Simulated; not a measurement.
Results of a calculation; reference values are marked as such.
Problem. The mean radii <r> (bohr) of the occupied orbitals of an atom or ion are listed with their occupations. Level of theory: Dirac Kohn-Sham, RPBE, spin-unpolarised, spherical densities, finite nucleus; Fermi nuclear charge, rms radius of each element as measured or else 0.836 A^(1/3) + 0.57 fm (a radial shooting solver on a logarithmic mesh with Libxc functionals).

| orbital | occ. | <r> |
|---|---|---|
| 1s1/2 | 2 | 0.008826 |
| 2s1/2 | 2 | 0.03612 |
| 2p1/2 | 2 | 0.02738 |
| 2p3/2 | 4 | 0.04195 |
| 3s1/2 | 2 | 0.09677 |
| 3p1/2 | 2 | 0.08867 |
| 3p3/2 | 4 | 0.1147 |
| 3d3/2 | 4 | 0.09740 |
| 3d5/2 | 6 | 0.1042 |
| 4s1/2 | 2 | 0.2079 |
| 4p1/2 | 2 | 0.2025 |
| 4p3/2 | 4 | 0.2492 |
| 4d3/2 | 4 | 0.2400 |
| 4d5/2 | 6 | 0.2518 |
| 4f5/2 | 6 | 0.2306 |
| 4f7/2 | 8 | 0.2361 |
| 5s1/2 | 2 | 0.4078 |
| 5p1/2 | 2 | 0.4113 |
| 5p3/2 | 4 | 0.4998 |
| 5d3/2 | 4 | 0.5221 |
| 5d5/2 | 6 | 0.5467 |
| 6s1/2 | 2 | 0.8061 |
| 6p1/2 | 2 | 0.8452 |
| 5f5/2 | 6 | 0.6061 |
| 5f7/2 | 8 | 0.6202 |
| 6p3/2 | 4 | 1.056 |
| 6d3/2 | 4 | 1.262 |
| 6d5/2 | 6 | 1.344 |
| 7s1/2 | 2 | 1.808 |
| 7p1/2 | 2 | 2.089 |
| 7p3/2 | 4 | 2.977 |

Name the element and its charge. Open shells, if any, are shared by 2j + 1.

Solution. Z = 118, oganesson, charge 0: Og in [Rn] 5f14 6d10 7s2 7p6. The 1s radius gives Z: for a bare nucleus <r> = (2 gamma + 1)/(2Z) with gamma = sqrt(1 - (Z/c)^2), 0.008546 bohr for Z = 118, and screening makes it slightly larger (0.008826 here). The occupations add up to 118, and the charge is Z minus that.

Run time: the run behind this took 0.23 s on one thread (processor not recorded).
